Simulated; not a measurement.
Ideal-gas functions of CH$_{4}$ClFGeS, SMILES `C[S][GeH]([F])[Cl]` at 600 K and 1 bar, from a frequency run at PBE0-D4/def2-TZVP.

Molar mass 175.17 g/mol, point group C1 (symmetry number 1), electronic degeneracy 1, moments of inertia 190.662, 300.264, 438.201 u Å². Harmonic wavenumbers (cm⁻¹, unscaled): 42, 113, 126, 177, 200, 224, 418, 450, 689, 714, 720, 729, 976, 986, 1352, 1468, 1475, 2176, 3068, 3160, 3168.

Use S(trans) = R[1.5 ln M + 2.5 ln T − 1.1517]; rotational temperatures θ = 24.2544 K / I; S(rot) = R[ln(√π/σ · √(T³/θAθBθC)) + 1.5]; for each mode x = 1.438777 ν̃/T, S = R[x/(eˣ − 1) − ln(1 − e⁻ˣ)] and H = RT x/(eˣ − 1); 1 cm⁻¹ = 0.0119627 kJ/mol; R = 8.31446 J/(mol·K).

Problem. By hand: the entropy, in J/(mol·K).

Solution. Translation 187.8. Rotation: θ = 0.1272, 0.0808, 0.0553 K, giving 128.1. Vibration, mode by mode: 27.40, 19.20, 18.30, 15.50, 14.50, 13.58, 8.63, 8.07, 5.03, 4.79, 4.74, 4.65, 2.92, 2.86, 1.43, 1.14, 1.13, 0.28, 0.04, 0.04, 0.04, in all 154.3. Electronic 0.0. Sum 470.2 J/(mol·K).

Problem. By hand: H − E and G − E in kJ/mol, counted from the electronic energy.

Solution. Zero-point energy ½ × 22431 × 0.0119627 = 134.2; thermal vibration 42.6; translation, rotation and pV give 4 RT = 20.0. H − E = 196.8 kJ/mol, and G − E = 196.8 − 600 × 470.2/1000 = -85.3 kJ/mol.

Vibration gives 33 % of the entropy, 64.9 J/(mol·K) of it from the modes under 150 cm⁻¹: soft modes count most, and the harmonic formula is weakest for them. The sum counts one conformer and one mirror image; others add a mixing term.

Wall times of runs on this molecule (9 atoms): PBE0-D4/def2-TZVP relaxation, 52 s; PBE0-D4/def2-TZVP vibrational analysis, 2.3 min. They ran on 4 threads of Arm Neoverse V2. The hosts were shared, and the program was a development build.
